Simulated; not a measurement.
`[F][Ge]1([SiH3])[BH][CH2]1` + `B[Si](O)(F)Cl` → `B[Si](F)(Cl)O[SiH3]` + `[F][GeH]1[BH][CH2]1`  (cleavage of the Si–Ge bond)

Isolated molecules relaxed with PBE0-D4/def2-TZVP; ΔE leaves out vibrations. CCSD(T)/CBS adds triple-zeta CCSD(T) − MP2 to the extrapolated MP2 energy (def2 sets, frozen cores). Functionals use def2-TZVPP. B3LYP here is the variant with VWN-RPA as its local correlation; programs differ in this. For Ge outer-core shells are correlated without core-valence functions, which leaves a few kJ/mol of doubt a bond. Scalar relativity is left out up to krypton. One conformer a species, not always the lowest.

CCSD(T)/CBS gives -77.1 kJ/mol.

(1) Another level gave -70.8 kJ/mol. Which?
A. r2SCAN-D4/def2-TZVPP
B. HF/def2-TZVPP
C. B3LYP/def2-TZVPP
D. PBE-D4/def2-TZVPP

Largest T1 diagnostic among the species: 0.014.

## Answers

(1) A. r2SCAN-D4 -70.8, B3LYP -77.5, PBE-D4 -53.5, HF/def2-TZVPP -106.0 kJ/mol.

In def2-TZVPP, CCSD(T) changes the Hartree–Fock value by +27.5 kJ/mol (the triples alone add +4.5 kJ/mol) and MP2 changes it by +24.6 kJ/mol. From PBE to PBE0 (25 % exact exchange), in def2-TZVPP and without D4, ΔE moves by −8.9 kJ/mol.

CCSD(T)/CBS has its own doubt, a few kJ/mol and more with outer-core shells, so smaller differences from it don't rank the levels.

Wall-clock times of runs on species here (8 to 11 atoms): PBE-D4/def2-TZVPP single point (4 runs), 2 to 3.7 s each; CCSD(T)/def2-TZVPP single point (4 runs), 87 s to 5.9 min each. They ran on 2 to 4 threads of various AMD EPYC, Arm Neoverse and Intel Xeon processors. The hosts were shared with other jobs. The program was a development build.
